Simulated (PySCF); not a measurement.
1-methylindole, C9H9N.
Bonds: C1–N2, N2–C3 (aromatic), C3–C4 (aromatic), C4–C5 (aromatic), C5–C6 (aromatic), C6–C7 (aromatic), C7–C8 (aromatic), C8–C9 (aromatic), C9–C10 (aromatic), N2–C10 (aromatic), C5–C10 (aromatic). Hydrogens: H11, H12, H13 on C1; H14 on C3; H15 on C4; H16 on C6; H17 on C7; H18 on C8; H19 on C9.

NICS is the negative of the GIAO shielding at a point without a nucleus: at the ring centre (0) and 1 Å above and below it (1); zz is the component along the ring normal. Level: GIAO PBE0/pcSseg-1 (PySCF, non-relativistic, gas phase) on the GFN2-xTB geometry, one conformer.

Ring bond lengths (Å), with Mayer bond orders in brackets: N2–C3 1.367 (1.15), C3–C4 1.361 (1.57), C4–C5 1.422 (1.29), C5–C10 1.418 (1.21), C10–N2 1.367 (0.96); C5–C6 1.395 (1.31), C6–C7 1.376 (1.50), C7–C8 1.398 (1.38), C8–C9 1.378 (1.49), C9–C10 1.390 (1.35), C10–C5 1.418 (1.21).

**Question.** Give the NICS values of each ring in ppm.

**Answer.** 
```csv
ring,type,NICS(0),"NICS(1), two faces","NICS(1)zz, two faces",rms pucker (Å),"centre to ring atoms, mean (Å)"
N2–C3–C4–C5–C10,5-membered ring with N; formal bonds all aromatic,-13.0,-11.5 / -11.5,-28.7 / -28.7,0.00,1.18
C5–C6–C7–C8–C9–C10,6-membered carbocycle; formal bonds all aromatic,-10.3,-12.1 / -12.1,-30.4 / -30.4,0.00,1.39
```

**Question.** What do they say, and how far can they be read as aromaticity?

**Answer.** 
- N2–C3–C4–C5–C10: mean NICS(1)zz -28.7 ppm, shielded, aromatic by this magnetic criterion (flat ring, no four-coordinate atom), though in fused rings the probe also feels the neighbouring ring.
- C5–C6–C7–C8–C9–C10: mean NICS(1)zz -30.4 ppm, shielded. For a flat ring without four-coordinate atoms the NICS criterion counts such a value as aromatic, though in fused rings the probe also feels the neighbouring ring.

**Question.** And the bond-length index? Use HOMA with the parameters of Krygowski (1993).

**Answer.** 
- N2–C3–C4–C5–C10: HOMA 0.82; the largest term is that of C4–C5, α(R − Ropt)² = 0.29. The geometric and the magnetic index point the same way.
- C5–C6–C7–C8–C9–C10: HOMA 0.95 = 1 − EN − GEO, with mean bond length 1.392 Å, EN = α(Ropt − mean)² = 0.005 and GEO = α × variance = 0.049. The geometric and the magnetic index point the same way.

**Question.** List the ring angles and the Hirshfeld charges of the ring atoms.

**Answer.** 
- N2–C3–C4–C5–C10: N2 108.3° (-0.012 e), C3 110.5° (-0.020 e), C4 106.8° (-0.105 e), C5 106.4° (-0.030 e), C10 108.0° (+0.029 e); sum 540.0° against 540° for a flat convex ring.
- C5–C6–C7–C8–C9–C10: C5 119.4° (-0.030 e), C6 118.6° (-0.056 e), C7 121.4° (-0.068 e), C8 121.4° (-0.063 e), C9 117.6° (-0.073 e), C10 121.6° (+0.029 e); sum 720.0° against 720° for a flat convex ring.

**Question.** How shielded are the nuclei of the rings and their hydrogens (means over atoms taken as equivalent)?

**Answer.** 
```tsv
atoms	environment	σ isotropic (ppm)	principal values of the symmetric part, first atom (ppm)
N2	pyrrole-type nitrogen	117.9	40.1, 136.5, 177.1
C3	aromatic CH next to a ring nitrogen	54.4	-25.3, 69.4, 119.1
C4	aromatic CH carbon	80.4	4.4, 77.8, 159.1
C5	ring-fusion aromatic carbon	52.2	-19.4, 9.4, 166.7
C6	aromatic CH carbon	60.6	-37.3, 46.1, 173.0
C7	aromatic CH carbon	62.1	-45.7, 53.5, 178.5
C8	aromatic CH carbon	60.7	-46.2, 50.2, 178.1
C9	aromatic CH carbon	74.4	-18.3, 61.4, 180.2
C10	ring-fusion aromatic carbon	46.7	-26.8, 19.9, 146.9
H14	aromatic hydrogen	24.80	20.6, 26.5, 27.3
H15	aromatic hydrogen	25.01	21.0, 26.4, 27.7
H16	aromatic hydrogen	23.73	18.8, 24.9, 27.5
H17	aromatic hydrogen	24.25	19.9, 25.8, 27.1
H18	aromatic hydrogen	24.19	19.7, 25.5, 27.4
```

The list is cut; further classes of hydrogen are left out.

Time: 28 s of wall time. Hardware: x86-64 server, one thread, shared host. This is the whole shielding run at PBE0/pcSseg-1, SCF included.
